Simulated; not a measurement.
C3H7, charge +1, singlet, geometry from GFN2-xTB (a state made from the parent by changing its charge); WB97X-V/3-21G run with an electronic-structure code.

The program was given this input:
Input:
```yaml
crystal:
  periodic: [false, false, false]
  atoms:
    - {symbol: C, position_ang: [1.24701992, 0.22197963, 0.19072894]}
    - {symbol: C, position_ang: [0.03215475, -0.27921982, -0.35640899]}
    - {symbol: C, position_ang: [-1.27506950, 0.02159251, 0.12017772]}
    - {symbol: H, position_ang: [1.91425546, -0.61745011, 0.44033137]}
    - {symbol: H, position_ang: [1.12260656, 0.88662236, 1.04259355]}
    - {symbol: H, position_ang: [1.83835994, 0.70493350, -0.60250462]}
    - {symbol: H, position_ang: [0.10928443, -0.94898519, -1.21132822]}
    - {symbol: H, position_ang: [-1.81431902, -0.91369587, 0.33603075]}
    - {symbol: H, position_ang: [-1.89021454, 0.40868774, -0.70680523]}
    - {symbol: H, position_ang: [-1.30460378, 0.69377365, 0.97469641]}
basis:
  gaussian:
    orbitals: 3-21G.json
hamiltonian:
  xc: {name: wB97X-V}
total_charge: 1
```
The basis file holds 3-21G in the JSON format of the Basis Set Exchange.

**Question.** What does the program print? Leave out banner, timings and long lists.

**Answer.** 
```
Functional definition: wB97X-V
526 factors; integrals over basis functions are off by at most 1.0e-3 eV
208 factors; integrals over basis functions are off by at most 3.5e-6 eV
mean field evaluation 1: about -3194.7327 eV, gradient 3.8e1 eV
mean field evaluation 2: about -3196.8411 eV, gradient 2.1e1 eV
mean field evaluation 4: about -3197.8586 eV, gradient 2.4e-1 eV
mean field evaluation 8: about -3197.8088 eV, gradient 2.3e-3 eV
mean field -3197.80875452 eV, -117.5173041762 hartree, gradient 2.8e-5 eV, S^2 0.000000; 0 other end points of the search recorded, 0 dependent functions left out
reference -3197.80875359 eV, -117.5173041420 hartree; 12, 12 occupied and 29, 29 virtual orbitals, 526 factors
Total energy: -3197.80875359 eV, -117.5173041420 hartree
```
